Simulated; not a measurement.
Bh66+, 41 electrons, occupied as [Kr] 4d5.

All-electron calculation, scalar-relativistic Kohn-Sham, PBE, spin-polarised, spherical densities, finite nucleus; open shells are filled with parallel spins first (spin-orbit coupling, left out, can overturn this in heavy ions); Fermi nuclear charge, rms radius 5.97 fm (estimated from 0.836 A^(1/3) + 0.57 fm). Program: a radial shooting solver on a logarithmic mesh with Libxc functionals.

Energy parts (hartree):
part                       energy
total                 -37778.8099
kinetic                49149.8887
electron-nucleus      -92932.0588
Hartree                 6460.0085
exchange-correlation    -456.6483

Orbitals (lengths in bohr, moments of r in powers of bohr; r(90%) holds 90 % of the orbital's charge):
| orbital | occ. | eigenvalue (hartree) | <1/r> | r(90%) | <r> | <r^2> |
|---|---|---|---|---|---|---|
| 1s up | 1 | -6390.226 | 166.8 | 0.0202 | 0.01069 | 0.0001649 |
| 1s down | 1 | -6390.221 | 166.8 | 0.0202 | 0.01069 | 0.0001649 |
| 2s up | 1 | -1390.293 | 39.44 | 0.0707 | 0.04481 | 0.002410 |
| 2s down | 1 | -1389.966 | 39.44 | 0.0707 | 0.04480 | 0.002409 |
| 2p up | 3 | -1110.754 | 29.48 | 0.0725 | 0.04408 | 0.002392 |
| 2p down | 3 | -1110.450 | 29.49 | 0.0724 | 0.04408 | 0.002392 |
| 3s up | 1 | -471.7501 | 14.38 | 0.170 | 0.1154 | 0.01529 |
| 3s down | 1 | -471.5729 | 14.38 | 0.170 | 0.1154 | 0.01528 |
| 3p up | 3 | -395.7922 | 11.67 | 0.184 | 0.1229 | 0.01754 |
| 3p down | 3 | -395.5992 | 11.68 | 0.184 | 0.1228 | 0.01752 |
| 3d up | 5 | -346.5549 | 10.59 | 0.173 | 0.1125 | 0.01472 |
| 3d down | 5 | -346.2597 | 10.59 | 0.173 | 0.1125 | 0.01471 |
| 4s up | 1 | -219.5485 | 6.793 | 0.330 | 0.2328 | 0.06111 |
| 4s down | 1 | -218.7124 | 6.795 | 0.330 | 0.2328 | 0.06112 |
| 4p up | 3 | -192.1274 | 5.800 | 0.358 | 0.2509 | 0.07140 |
| 4p down | 3 | -191.3035 | 5.795 | 0.359 | 0.2511 | 0.07151 |
| 4d up | 5 | -172.5742 | 5.327 | 0.364 | 0.2500 | 0.07157 |
| 4d down | 0 | -171.7462 | 5.324 | 0.364 | 0.2502 | 0.07170 |

The highest occupied level is 4d up at -4696.0 eV. The density falls to 0.001 e/bohr^3 at r = 0.71 bohr. Summed over all electrons, <r^2> = 1.211 bohr^2, which gives a Langevin (diamagnetic) susceptibility term of -0.959 x 10^-6 cm^3/mol. Spin moment in Bohr magnetons: 5. The spin density at the nucleus is -617.1 e/bohr^3 (1s -54.3, 2s -596.8, 3s 151.7, 4s -117.7). The electron density at the nucleus is 2.565e+07 e/bohr^3 (large components only). For comparison, the ionisation energy in NIST's Atomic Spectra Database is 4660 eV (theoretical). In exact Kohn-Sham theory the highest level is minus the ionisation energy, but local and semilocal functionals leave it too shallow, through self-interaction and a potential that decays too fast; potentials with the right tail come closer.

The calculation behind this took 0.2 s of wall time on one thread (processor not recorded).
